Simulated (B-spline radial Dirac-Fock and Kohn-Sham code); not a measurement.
# Magnetic form factor of the 5d shell of Sg³³⁺

System: Sg³³⁺ in the configuration [Xe] 4f14 5d5 (predicted ground configuration).

The run's input, task.json:

```json
{"items": [{
  "Z": 106,
  "q": 33,
  "cfg": [[1, 0, 2], [2, 0, 2], [2, 1, 6], [3, 0, 2], [3, 1, 6], [3, 2, 10], [4, 0, 2], [4, 1, 6], [4, 2, 10], [4, 3, 14], [5, 0, 2], [5, 1, 6], [5, 2, 5]],
  "A": 269,
  "rrms": 5.9666,
  "do": ["scatter"],
  "s": [0.0, 0.04, 0.05, 0.06, 0.07, 0.09, 0.11, 0.14, 0.17, 0.22, 0.27, 0.34, 0.42, 0.53, 0.66, 0.82, 1.02, 1.28, 1.59, 1.99, 2.48, 3.09, 3.86],
  "pz": [0, 0.1, 0.14, 0.2, 0.29, 0.42, 0.6, 0.86, 1.2, 1.8, 2.5, 3.6, 5.1, 7.4, 11.0, 15.0, 22.0, 31.0, 44.0, 63.0, 90.0],
  "hv_scatter": [2000, 8047.8, 10000, 17479.3, 30000, 200000, 500000, 1000000]
}]}
```

Launch: `python xray_run.py task.json out`

Calculated with a radial finite-basis atomic code, using Dirac-Fock densities. ⟨j_K⟩ is the integral of the 5d radial density with the spherical Bessel function j_K(4πsr), s = sin θ/λ.

| s (Å⁻¹) | ⟨j0⟩ | ⟨j2⟩ | ⟨j4⟩ |
| --- | --- | --- | --- |
| 0 | 1.0000 | 0.0000 | 0.0000 |
| 0.04 | 0.9955 | 0.0018 | 0.0000 |
| 0.05 | 0.9930 | 0.0028 | 0.0000 |
| 0.06 | 0.9899 | 0.0040 | 0.0000 |
| 0.07 | 0.9863 | 0.0055 | 0.0000 |
| 0.09 | 0.9774 | 0.0090 | 0.0000 |
| 0.11 | 0.9665 | 0.0133 | 0.0001 |
| 0.14 | 0.9461 | 0.0213 | 0.0002 |
| 0.17 | 0.9214 | 0.0310 | 0.0003 |
| 0.22 | 0.8713 | 0.0502 | 0.0009 |
| 0.27 | 0.8116 | 0.0726 | 0.0020 |
| 0.34 | 0.7155 | 0.1072 | 0.0048 |
| 0.42 | 0.5946 | 0.1477 | 0.0103 |
| 0.53 | 0.4248 | 0.1972 | 0.0227 |
| 0.66 | 0.2436 | 0.2351 | 0.0445 |
| 0.82 | 0.0801 | 0.2411 | 0.0780 |
| 1.02 | -0.0171 | 0.1929 | 0.1166 |
| 1.28 | -0.0155 | 0.0925 | 0.1359 |
| 1.59 | 0.0396 | 0.0076 | 0.1051 |

Radial moments of the shell: ⟨r²⟩ = 0.3815, ⟨r⁴⟩ = 0.2017, ⟨r⁶⟩ = 0.1347 in powers of bohr.
